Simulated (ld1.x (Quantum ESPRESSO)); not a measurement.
**Transferability test, TM potential for zirconium (Zr)**

zirconium, norm-conserving Troullier–Martins (Kleinman–Bylander form), made with ld1.x (Quantum ESPRESSO) 7.5 (PBEsol, scalar-relativistic). Core [Ar] 3d10, reference 4s2 4p6 4d2 5s1.5 5p0.5. Waves: 4s (bound): rc 1.10 bohr; 4p (bound): rc 1.45 bohr; 4d (bound): rc 2.90 bohr. Local part: the d channel. Core correction: a·sin(br)/r model core inside 0.55 bohr.

Occupied shells without a wave of their own: 5p, 5s. They enter only through the test configuration that unscreens the potential, and ld1.x also counts them in the model core charge.

Energies are relative to the spin-unpolarised reference configuration 4s2 4p6 4d2 5s1.5 5p0.5; without spin polarisation the order of configurations can differ from experiment.

ld1.x takes every shell without a wave as core, so the model core holds the 5p, 5s electrons as well and exchange and correlation see them twice. This cancels in the reference configuration, but the file is broken for other ones, and its errors say nothing about a proper core correction.

```
valence configuration  charge  ΔE all-electron (eV)  error AE − PS (meV)
  4s2 4p6 4d2 5s2 5p0       0                -1.521                  +16
  4s2 4p6 4d2 5s1 5p0      +1                 5.650                 -123
  4s2 4p6 4d2 5s0 5p0      +2                18.559                 -699
4s2 4p6 4d2 5s1.5 5p0    +0.5                 1.374                  -14
  4s2 4p6 4d3 5s0 5p0      +1                 6.026                 -276
  4s2 4p5 4d2 5s2 5p0      +1                36.449                  -18
  4s2 4p6 4d2 5s0 5p1      +1                 9.395                 -183
```

Timing: the run behind this needed 1.3 s (wall time) on one thread (processor not recorded).
